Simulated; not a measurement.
Results of a calculation; reference values are marked as such.
Al III, configuration [He] 2s1 2p6 3s2 (not the ground configuration).

Code: a radial shooting solver on a logarithmic mesh with Libxc functionals. Model: scalar-relativistic Kohn-Sham, PBE, spin-polarised, spherical densities, finite nucleus; open shells are filled with parallel spins first; Fermi nuclear charge, rms radius 3.061 fm.

Energy parts (eV):
total: -6468.141
kinetic: 6481.199
electron-nucleus: -15127.107
Hartree: 2645.908
exchange-correlation: -468.141

Orbitals (lengths in bohr, moments of r in powers of bohr; r(max) is where P^2 peaks):
| orbital | occ. | eigenvalue (eV) | <r^2> | r(max) |
|---|---|---|---|---|
| 1s up | 1 | -1557.032 | 0.01943 | 0.07829 |
| 1s down | 1 | -1555.457 | 0.01944 | 0.07834 |
| 2s up | 1 | -146.8282 | 0.4400 | 0.4896 |
| 2s down | 0 | -143.5970 | 0.4452 | 0.4904 |
| 2p up | 3 | -108.6796 | 0.4131 | 0.4196 |
| 2p down | 3 | -105.7841 | 0.4190 | 0.4190 |
| 3s up | 1 | -27.5234 | 4.692 | 1.770 |
| 3s down | 1 | -27.2796 | 4.764 | 1.785 |

The highest occupied level is 3s down at -27.280 eV. The configuration is held as typed, so some empty levels lie below it. The spin density at the nucleus is 51.17 e/bohr^3 (1s 0.80, 2s 50.29, 3s 0.07). The density falls to 0.001 e/bohr^3 at r = 3.51 bohr. Spin moment in Bohr magnetons: 1. Summed over all electrons, <r^2> = 12.43 bohr^2, which gives a Langevin (diamagnetic) susceptibility term of -9.85 x 10^-6 cm^3/mol.

Run on one thread of a shared host, so times are rough (Arm Neoverse V2): 0.09 s of CPU time, 0.09 s wall, 19 iterations on 2189 mesh points.
